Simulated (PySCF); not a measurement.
Molecules (atom-mapped SMILES):
1. `[F:1][CH:2]([F:3])[C:4]1=[CH:5][CH+:6][CH2:7][CH2:8]1`
2. `[CH2:1]=[CH:2]/[CH:3]=[CH:4]/[O:5][CH:6]([F:7])[F:8]`
3. `[CH2:1]=[CH:2][c:3]1[cH:4][cH:5][c:6]([Si:7]([Cl:8])([Cl:9])[Cl:10])[cH:11][cH:12]1`
4. `[CH3:1][S:2][c:3]1[cH:4][cH:5][n:6][c:7]([Cl:8])[c:9]1[F:10]`
5. `[SiH3:1][O:2][CH:3]1[CH2:4][SiH2:5][CH2:6]1`

Couplings at B3LYP/pcJ-1, PySCF, geometries PBE0-D3(BJ)/def2-SVP, gas phase, one conformer each, non-relativistic. The small spin–dipole term is missing from some H,H and C,H values.

Task: Order these C–H bonds by ¹J(C,H), smallest first (hydrogens on one carbon that are equivalent are averaged).
A. molecule 2, H on C4
B. molecule 3, H on C4
C. molecule 3, H on C2
D. molecule 1, H on C7
E. molecule 2, H on C6
F. molecule 1, H on C2
G. molecule 4, H on C4
H. molecule 4, H on C1

Result: D (142 Hz, sp3 CH2 in a ring), H (148 Hz, methyl carbon bonded to S), C (162 Hz, alkene CH), B (167 Hz, aromatic CH), G (174 Hz, aromatic CH), F (188 Hz, allylic sp3 CH bonded to 2 F), A (199 Hz, alkene carbon bearing oxygen), E (220 Hz, sp3 CH bonded to 2 F and O).

One-bond C–H couplings grow with the s character of the carbon hybrid and with electronegative substituents on the carbon.

Timing: 5 timed runs behind this (B3LYP/pcJ-1 indirect spin-spin coupling; inputs of 14 to 19 atoms) needed 70 s to 4.1 min of wall time each (median 85 s), on one thread of Arm Neoverse V1 (where recorded). Some hosts were shared, so the times are rough.
